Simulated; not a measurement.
Two isomers of C2H6ClFGe: A = `FC[CH](Cl)[GeH3]`, B = `[CH3][Ge]([CH3])([F])[Cl]`.

Calculated with an electronic-structure code (gas phase, PBE0-D4/def2-TZVP geometries, no zero-point term in ΔE). CCSD(T)/CBS adds triple-zeta CCSD(T) − MP2 to the extrapolated MP2 energy (def2 sets, frozen cores). Functionals use def2-TZVPP. B3LYP here is the variant with VWN-RPA as its local correlation; programs differ in this. For Ge outer-core shells are correlated without core-valence functions, which leaves a few kJ/mol of doubt a bond. Scalar relativity is left out up to krypton. Each species was taken in one conformer, which may not be the lowest.

Q: Which isomer does CCSD(T)/CBS put lower? Give the gap. (An estimate is asked.)

A: The calculation gave: B, by 84.3 kcal/mol.

Q: Give E(B) − E(A) in kcal/mol with r2SCAN-D4, CCSD/def2-TZVPP, PBE0-D4, ωB97M-V, B3LYP-D4, HF/def2-TZVPP, B3LYP. (An estimate is asked.)

A: Computed: r2SCAN-D4 -85.0, CCSD/def2-TZVPP -85.2, PBE0-D4 -82.8, ωB97M-V -83.9, B3LYP-D4 -83.5, HF/def2-TZVPP -87.3, B3LYP -83.8. None reverses the order clearly.

Largest T1 diagnostic: 0.011.

From PBE to PBE0 (25 % exact exchange), in def2-TZVPP and without D4, E(B) − E(A) moves by −1.9 kcal/mol.

Wall-clock times of runs on species here (11 atoms): CCSD(T)/def2-TZVPP single point (2 runs), 3.7 to 4.3 s each on one NVIDIA H100 GPU, with 2 threads; wB97M-V/def2-TZVPP single point (2 runs), 20 to 21 s each on 2 threads. The processor was AMD EPYC 7R13. The hosts and some GPUs were shared, so the times are rough. The program was a development build.
